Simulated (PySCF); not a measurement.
## U⁶⁵⁺: ionisation energy

U⁶⁵⁺ [Ar] 3d9 (2D) → U⁶⁶⁺ [Ar] 3d8 (3F), as a difference of total energies. Computed with PySCF 2.14 in an uncontracted even-tempered set (16 s from 19 bohr⁻², ratio 2.5; 10 p from 25 bohr⁻², ratio 2.5; 7 d from 25 bohr⁻², ratio 2.5; 4 f from 100 bohr⁻², ratio 2.7; 3 g from 150 bohr⁻², ratio 2.7), with no relativity, point nucleus. Correlated levels: outer shells: [Ne] frozen; virtual orbitals above 40 to 60 times the deepest correlated orbital energy dropped. The calculations carry no spin-orbit coupling.

```json
{"method": "UHF", "ionisation energy (eV)": "7581.5"}
{"method": "LDA", "ionisation energy (eV)": "7580.4"}
{"method": "PBE0", "ionisation energy (eV)": "7580.3"}
{"method": "r2SCAN0", "ionisation energy (eV)": "7580.1"}
{"method": "B3LYP", "ionisation energy (eV)": "7580.2"}
{"method": "MP2 (outer shells)", "ionisation energy (eV)": "7583.3"}
{"method": "SCS-MP2 (outer shells)", "ionisation energy (eV)": "7583.0"}
```

**Question.** Estimate what PBE gives.

**Answer.** 7579.0 eV, closest to r2SCAN0 among the rows shown.

**Question.** Estimate what r2SCAN gives.

**Answer.** 7578.8 eV, closest to r2SCAN0 among the rows shown.

Spin-orbit coupling is strong in these open shells (close to jj coupling). The scalar numbers leave it out and a first-order estimate fails, so it can dominate the gap to the real levels.

All relativistic terms are absent from these numbers, so their closeness to the reference says little about the methods.

For comparison: 7550 ± 30 eV (theoretical estimate listed by NIST; NIST Atomic Spectra Database, ionization energies).
